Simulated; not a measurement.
All values below come from frozen-core CCSD(T)/cc-pVTZ // CAM-B3LYP-D3(BJ)/def2-TZVP. The geometry is that of the parent before the electron was removed.

Input:
```yaml
crystal:
  periodic: [false, false, false]
  atoms:
    - { symbol: N, position_ang: [1.974721, 0.001736, 0.486868] }
    - { symbol: C, position_ang: [0.85228, 0.023048, 0.265595] }
    - { symbol: C, position_ang: [-0.58617, -0.003602, -0.030624] }
    - { symbol: O, position_ang: [-1.272069, 0.968392, 0.053224] }
    - { symbol: H, position_ang: [-0.96876, -0.989574, -0.333231] }
basis:
  gaussian: { orbitals: cc-pVTZ }
correlation:
  method: ccsd_t
total_charge: 1
magnetization:
  spin_polarized: true
  initial_magnetization: 1
```

Output:

```
Functional definition: HF
801 factors; integrals over basis functions are off by at most 1.1e-3 eV
mean field evaluation 1: about -5579.4008 eV, gradient 3.3e1 eV
mean field evaluation 2: about -5579.4053 eV, gradient 3.3e1 eV
mean field evaluation 4: about -5584.8924 eV, gradient 6.0e0 eV
mean field evaluation 8: about -5585.8667 eV, gradient 6.0e-1 eV
mean field evaluation 16: about -5585.8950 eV, gradient 2.6e-1 eV
mean field evaluation 32: about -5584.8872 eV, gradient 6.0e0 eV
mean field evaluation 64: about -5585.9273 eV, gradient 2.7e-4 eV
mean field evaluation 96: about -5584.2279 eV, gradient 2.5e0 eV
mean field evaluation 128: about -5582.5543 eV, gradient 5.7e-1 eV
mean field evaluation 160: about -5582.4222 eV, gradient 2.2e-2 eV
mean field evaluation 192: about -5580.0343 eV, gradient 1.2e-1 eV
mean field evaluation 224: about -5583.2132 eV, gradient 7.0e-1 eV
mean field evaluation 256: about -5583.0842 eV, gradient 1.3e0 eV
mean field evaluation 288: about -5583.7806 eV, gradient 4.1e0 eV
mean field evaluation 320: about -5584.5629 eV, gradient 1.2e-3 eV
mean field evaluation 352: about -5584.2575 eV, gradient 1.4e-3 eV
mean field evaluation 384: about -5584.2575 eV, gradient 9.6e-4 eV
mean field -5585.92725261 eV, -205.2790402558 hartree, gradient 3.3e-6 eV, S^2 0.979723; 10 other end points of the search recorded, 0 dependent functions left out
determinant -5585.92725261 eV, -205.2790402558 hartree, with singles and doubles -5604.22520209 eV, -205.9514774966 hartree
determinant -5584.56290693 eV, -205.2289014770 hartree, with singles and doubles -5602.58230250 eV, -205.8911020501 hartree
determinant -5584.32004862 eV, -205.2199765986 hartree, with singles and doubles -5602.45111107 eV, -205.8862808542 hartree
determinant -5584.25754511 eV, -205.2176796370 hartree, with singles and doubles -5602.50380688 eV, -205.8882173893 hartree
determinant -5584.00107839 eV, -205.2082546590 hartree, with singles and doubles -5602.97780016 eV, -205.9056363213 hartree
determinant -5582.58139596 eV, -205.1560822920 hartree, with singles and doubles -5599.62978030 eV, -205.7825988605 hartree
determinant -5582.50164945 eV, -205.1531516617 hartree, with singles and doubles -5599.48156139 eV, -205.7771519160 hartree
4 core orbitals not correlated
reference -5585.92725261 eV, -205.2790402558 hartree; 10, 9 occupied and 120, 121 virtual orbitals, 801 factors
second order -17.22997859 eV of doubles, -0.00000000 eV of singles
cycle   1  -18.13667740 eV  change    -1.6e0 eV  update   2.6e-2
cycle   2  -18.19474423 eV  change   -5.8e-2 eV  update   7.6e-3
cycle   3  -18.19154769 eV  change    3.2e-3 eV  update   4.3e-3
cycle   4  -18.20025628 eV  change   -8.7e-3 eV  update   3.0e-3
cycle   5  -18.20725113 eV  change   -7.0e-3 eV  update   1.7e-3
cycle   6  -18.20931236 eV  change   -2.1e-3 eV  update   9.6e-4
cycle   7  -18.21065586 eV  change   -1.3e-3 eV  update   4.3e-4
cycle   8  -18.21099268 eV  change   -3.4e-4 eV  update   2.9e-4
cycle   9  -18.21063658 eV  change    3.6e-4 eV  update   1.4e-4
cycle  10  -18.21055486 eV  change    8.2e-5 eV  update   8.5e-5
cycle  11  -18.21047607 eV  change    7.9e-5 eV  update   3.0e-5
cycle  12  -18.21044591 eV  change    3.0e-5 eV  update   1.5e-5
cycle  13  -18.21044445 eV  change    1.5e-6 eV  update   7.2e-6
perturbative correction -0.93965912 eV, -0.0345318359 hartree
Total energy: -5605.07735618 eV, -205.9827935817 hartree
```

Cost: around 2.3 core-minutes (rough).
